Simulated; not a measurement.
Reaction (ligand exchange at the Sn–N bond): `O=C=[N][Sn]([F])([F])[F]` + NH₃ → `[NH2][Sn]([F])([F])[F]` + `N=C=O`

Calculated with an electronic-structure code (gas phase, PBE0-D4/def2-TZVP geometries, no zero-point term in ΔE). CCSD(T)/CBS adds triple-zeta CCSD(T) − MP2 to the extrapolated MP2 energy (def2 sets, frozen cores). This one scheme is used for every species. Functionals use def2-TZVPP. HSE06 is defined as in plane-wave codes. def2 core potentials past Kr. For Sn outer-core shells are correlated without core-valence functions, which leaves a few kJ/mol of doubt a bond. One conformer a species, not always the lowest.

`O=C=[N][Sn]([F])([F])[F]`:

Cartesian coordinates in Å:
```
O 0.523 -2.861 0.899
C 0.087 -1.920 0.384
N -0.431 -0.994 -0.199
Sn -0.115 0.942 -0.248
F 1.577 1.363 -0.958
F -0.228 1.723 1.461
F -1.413 1.748 -1.339
```

NH₃:

Z-matrix (Å, degrees):
```
N
H 1 1.013
H 1 1.013 2 107.1
H 1 1.013 2 107.1 3 -114.5
```

`[NH2][Sn]([F])([F])[F]`:

Z-matrix (Å, degrees):
```
Sn
F 1 1.889
F 1 1.897 2 104.9
N 1 1.981 2 110.4 3 127.8
F 1 1.889 2 108.1 3 -111.3
H 4 1.013 1 112.7 2 179.0
H 4 1.013 1 112.6 2 -57.6
```

`N=C=O`:

```xyz
4

N    -0.336   -0.637    0.261
C    -0.059    0.443   -0.204
O     0.069    1.499   -0.670
H     0.326   -1.305    0.613
```

(1) Is it downhill or uphill in electronic energy at CCSD(T)/CBS, and by how much? (Best estimate.)

(2) What do these levels give: CAM-B3LYP-D4, ωB97X-V, BLYP, PBE0, HSE06, CAM-B3LYP? (An estimate is asked.)

Largest T1 diagnostic among the species: 0.018.

## Answers

(1) The program gave: Uphill: ΔE = +23.2 kJ/mol.

(2) The program gave: CAM-B3LYP-D4 19.2, ωB97X-V 21.2, BLYP 11.8, PBE0 17.6, HSE06 17.7, CAM-B3LYP 17.5 kJ/mol.

From BLYP to BHLYP (50 % exact exchange), in def2-TZVPP and without D4, ΔE moves by +11.0 kJ/mol. Leaving LDA and LC-ωPBE aside and taking each functional with its dispersion term where it has one, the values, not all of them listed here, spread over 12.0 kJ/mol, from PBE-D4 to BHLYP-D4. LDA lies −5.6 kJ/mol from PBE without D4. In def2-TZVPP, CCSD(T) changes the Hartree–Fock value by −10.5 kJ/mol (the triples alone add −0.9 kJ/mol) and MP2 changes it by −9.9 kJ/mol.

Wall-clock times of runs on species here (4 to 7 atoms): PBE-D4/def2-TZVPP single point (4 runs), 1.1 to 2.2 s each; BHLYP-D4/def2-TZVPP single point (4 runs), 0.97 to 3.1 s each; LC-wPBE/def2-TZVPP single point (3 runs), 0.75 to 2.5 s each; B3LYP-D4/def2-TZVPP single point (4 runs), 0.83 to 4.2 s each; PBE0-D4/def2-TZVP relaxation (4 runs), 2.4 to 32 s each; CCSD(T)/def2-TZVPP single point (4 runs), 1.6 s to 5.9 min each. They ran on 2 to 4 threads of AMD EPYC 7R13 or Arm Neoverse V2 (where recorded). Some hosts were shared, so the times are rough. The program was a development build.
